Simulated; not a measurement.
All-electron atom: Cf1.25+ in [Xe] 4f14 5d10 5f10 6s(up 1, down 0.75) 6p6 7s1 (fractional occupations, a model configuration). Calculated with a radial shooting solver on a logarithmic mesh with Libxc functionals: scalar-relativistic Kohn-Sham, LDA (Slater exchange, Perdew-Wang correlation), spin-polarised, spherical densities, finite nucleus; open shells are filled with parallel spins first (spin-orbit coupling, left out, can overturn this in heavy ions); Fermi nuclear charge, rms radius 5.84 fm (estimated from 0.836 A^(1/3) + 0.57 fm).

X-ray form factor f0, the Fourier transform of the density (f0(0) = 96.75):

| sin(theta)/lambda (1/angstrom) | f0 (electrons) |
|---|---|
| 0.05 | 95.568 |
| 0.1 | 92.427 |
| 0.15 | 88.150 |
| 0.2 | 83.410 |
| 0.25 | 78.613 |
| 0.3 | 74.002 |
| 0.4 | 65.800 |
| 0.5 | 59.059 |
| 0.6 | 53.494 |
| 0.8 | 44.778 |
| 1 | 38.257 |
| 1.25 | 32.018 |
| 1.5 | 26.995 |
| 2 | 19.535 |

The calculation behind this needed 0.65 s of wall time on one thread (processor not recorded).
